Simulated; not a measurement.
The numbers below are computed, except where a source is named.
All-electron atom: Cf+ in [Rn] 5f10 7s1.

Level of theory: Dirac Kohn-Sham, BLYP, spin-unpolarised, spherical densities, finite nucleus; open shells are shared between the two j in proportion to 2j + 1; Fermi nuclear charge, rms radius 5.84 fm (estimated from 0.836 A^(1/3) + 0.57 fm) (a radial shooting solver on a logarithmic mesh with Libxc functionals).

Energy parts (hartree):
| part | energy |
|---|---|
| total | -33076.7143 |
| kinetic | 41984.6616 |
| electron-nucleus | -86726.2071 |
| Hartree | 12205.3535 |
| exchange-correlation | -540.5224 |

Orbitals (lengths in bohr, moments of r in powers of bohr):
orbital     occ.  eigenvalue (hartree)      <r^2>  small-component weight
1s1/2          2             -4965.707  0.0002181                1.48e-01
2s1/2          2             -950.6069   0.003177                3.53e-02
2p1/2          2             -920.0275   0.002152                3.55e-02
2p3/2          4             -726.4680   0.003309                2.92e-02
3s1/2          2             -244.8761    0.02061                1.22e-02
3p1/2          2             -230.6067    0.01836                1.22e-02
3p3/2          4             -185.2740    0.02440                1.03e-02
3d3/2          4             -162.6670    0.01815                1.02e-02
3d5/2          6             -153.8219    0.01974                9.79e-03
4s1/2          2             -64.75931    0.09429                4.55e-03
4p1/2          2             -58.14057    0.09317                4.45e-03
4p3/2          4             -45.94900     0.1193                3.73e-03
4d3/2          4             -35.44000     0.1167                3.52e-03
4d5/2          6             -33.25183     0.1247                3.35e-03
4f5/2          6             -19.40474     0.1142                3.01e-03
4f7/2          8             -18.80506     0.1179                2.94e-03
5s1/2          2             -14.91085     0.3895                1.56e-03
5p1/2          2             -12.20694     0.4164                1.45e-03
5p3/2          4              -9.10512     0.5339                1.19e-03
5d3/2          4              -5.13549     0.6528                9.74e-04
5d5/2          6              -4.67462     0.7019                9.15e-04
6s1/2          2              -2.28771      1.910                3.73e-04
6p1/2          2              -1.49300      2.405                2.96e-04
6p3/2          4              -1.01833      3.422                2.06e-04
5f5/2    4.28571              -0.41450      1.729                4.59e-04
5f7/2    5.71429              -0.35503      1.900                4.32e-04
7s1/2          1              -0.34587      14.40                4.55e-05

The highest occupied level is 7s1/2 at -9.412 eV. The density falls to 0.001 e/bohr^3 at r = 4.43 bohr.

Timing: the calculation behind this needed 0.21 s on one thread (processor not recorded).
